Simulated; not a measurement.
Program: an electronic-structure code.

input.yaml

```yaml
crystal:
  periodic: [false, false, false]
  atoms:
    - { symbol: F, position_ang: [-1.948756, -0.498956, 0.674463] }
    - { symbol: C, position_ang: [-1.581239, -1.045168, -0.61422] }
    - { symbol: Si, position_ang: [0.351682, -0.682059, -0.805115] }
    - { symbol: Si, position_ang: [1.325363, -1.488607, 1.173657] }
    - { symbol: O, position_ang: [0.352788, 1.020973, -0.816295] }
    - { symbol: Si, position_ang: [0.038096, 2.560512, -0.219676] }
    - { symbol: H, position_ang: [-2.052182, -0.389312, -1.382359] }
    - { symbol: H, position_ang: [-1.789251, -2.054193, -0.830865] }
    - { symbol: H, position_ang: [0.973578, -1.31527, -2.037906] }
    - { symbol: H, position_ang: [0.389759, -2.659062, 1.474834] }
    - { symbol: H, position_ang: [1.318372, -0.634106, 2.39045] }
    - { symbol: H, position_ang: [2.752492, -1.861616, 0.895483] }
    - { symbol: H, position_ang: [0.375229, 2.814596, 1.252986] }
    - { symbol: H, position_ang: [-1.39946, 2.924268, -0.343764] }
    - { symbol: H, position_ang: [0.891826, 3.567149, -1.003585] }
basis:
  gaussian: { orbitals: "6-31G" }
hamiltonian:
  xc: pbe0
  dispersion: d4
md:
  timestep: -0.5
  n_steps: 25
  ensemble: nve
  temperature: 1000.0
  initial_velocities: maxwell_boltzmann
  seed: 509062
  masses: [{ species: H, mass: 10.0 }]
```

Command:

```bash
$ dft run input.yaml --threads 1 --pin off --max-ram 2048MiB --backend cpu --events-out ev --progress --plain --runs-dir out
```

Q: Does this input run?

A: The input was rejected before any iteration.

```
Error: invalid value for `md.timestep`: must be finite and > 0; got -0.5 fs
```

The PBE0-D4/6-31G dynamics run behind this (15 atoms in its input) lasted 0.01 s of wall time on one thread of Arm Neoverse V1. The host was shared, so the time is rough. The program was a development build.
